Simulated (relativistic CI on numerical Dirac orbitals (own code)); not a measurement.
Electric-dipole transitions in Hs LXXIX

These numbers are calculated, not measured: Dirac-Coulomb-Breit CI, KLI orbitals optimised for each configuration, model QED (radiative potential, 1s self-energy scaled to tabulated hydrogen-like ionisation energies), unscaled Slater integrals (own radial code, finite nucleus).

Configuration list (outside the closed core [Ar]): 3d10 4s2, 3d10 4s 4p, 3d10 4p2, 3d10 4s 4d, 3d10 4s 4f, 3d10 4d2, 3d10 4f2, 3d10 4p 4d, 3d10 4p 4f, 3d10 4d 4f, 3d10 4s 5s, 3d10 4s 5p, 3d10 4s 5d, 3d10 4s 5f, 3d10 4s 5g, 3d10 4s 6s, 3d9 4s2 4p, 3d10 4s 6p, 3d10 4s 6d, 3d10 4s 6f, 3d9 4s2 4d, 3d10 4s 7s, 3d9 4s2 4f, 3d9 4s2 5s, 3d9 4s2 5p, 3d9 4s2 5d. Double excitations out of closed p, d and f shells are left out; levels of such configurations are missing from the list, as are those of other unlisted configurations, and high levels can miss mixing partners. These lack a partner that the ground configuration has and come out too high: 3d9 4s2 4p, 3d9 4s2 4d, 3d9 4s2 4f, 3d9 4s2 5s, 3d9 4s2 5p.

```csv
λ vac (nm),Lower,Upper,A (s⁻¹),log gf,S velocity/length
0.21436,3d10 4s2 1S_0 [1],3d9 4s2 4f 1P°_1 [164],2.12e+15,0.64,0.94
0.22790,3d10 4s2 1S_0 [1],3d9 4s2 4f 1P°_1 [156],1.78e+15,0.62,0.94
0.50704,3d10 4s 4d 3D_2 [10],3d10 4s 5f 3F°_3 [96],9.27e+13,0.40,0.98
0.53113,3d10 4s 4d 3D_3 [11],3d10 4s 5f 3F°_4 [97],1.06e+14,0.61,0.98
0.53418,3d10 4s 4d 1D_2 [12],3d10 4s 5f 1F°_3 [98],1.00e+14,0.48,0.98
0.58449,3d10 4s 4f 3F°_2 [17],3d10 4s 5g 3G_3 [99],1.75e+14,0.80,0.98
0.58481,3d10 4s 4f 3F°_3 [18],3d10 4s 5g 3G_4 [100],1.82e+14,0.92,0.98
0.59401,3d10 4s 4f 3F°_4 [19],3d10 4s 5g 3G_5 [101],1.88e+14,1.04,0.98
0.59546,3d10 4s 4f 1F°_3 [20],3d10 4s 5g 1G_4 [102],1.80e+14,0.93,0.98
1.1625,3d10 4s 4p 3P°_1 [3],3d10 4s 4d 3D_2 [10],2.79e+13,0.45,1.01
1.1648,3d10 4p2 3P_0 [4],3d10 4p 4d 3D°_1 [14],2.76e+13,0.23,1.02
1.1721,3d10 4p 4f 3G_4 [24],3d10 4d 4f 3H°_5 [60],1.87e+13,0.63,1.06
1.1816,3d10 4p 4f 3G_3 [21],3d10 4d 4f 3H°_4 [54],1.97e+13,0.57,1.04
1.2407,3d10 4s 4p 3P°_2 [5],3d10 4p2 3P_2 [25],1.73e+13,0.30,1.01
1.2520,3d10 4s2 1S_0 [1],3d10 4s 4p 1P°_1 [6],2.34e+13,0.22,0.92
1.2622,3d10 4s 4d 3D_2 [10],3d10 4p 4d 3F°_3 [30],2.41e+13,0.61,1.02
1.2640,3d10 4s 4f 3F°_4 [19],3d10 4p 4f 3G_5 [45],1.60e+13,0.62,1.01
1.2763,3d10 4s 4d 3D_3 [11],3d10 4p 4d 3F°_4 [31],1.70e+13,0.57,1.01
1.2763,3d10 4s 4p 1P°_1 [6],3d10 4p2 3P_2 [25],1.74e+13,0.33,1.01
2.8797,3d10 4s 4p 3P°_2 [5],3d10 4s 4d 3D_3 [11],1.86e+12,0.21,1.02
```

Terms are leading LS components. Brackets give the number of a level in order of energy, since labels repeat. The list gives strong lines, with weight on those to low levels, among the lowest 184 of 202 levels, so that lines to higher ones, which can be the strongest, are missing. Levels whose partners in the same complex of configurations lie outside the list can be far off, and so can their lines. Rates are taken at the computed energies, electric ones in the length gauge. A velocity-to-length ratio far from 1 marks an uncertain rate.

At this charge energies of transitions that change n are usually good to better than 1 %, and those within a shell (Δn = 0) to a few per cent.

From the table, what is the radiative lifetime of 3d10 4p2 3P_2?

The listed rates from this level add up to about 3.48e+13 s⁻¹, 100 % of its decay; with all channels τ = 2.87e-14 s.

LS names give the leading component of a level, which can be under half, so a name can repeat, a term be missing and a line seem to break the LS rules.

Time and hardware: the calculation behind this needed 1.8 s (wall time) on one thread of Arm Neoverse V2. The host was shared with other jobs.
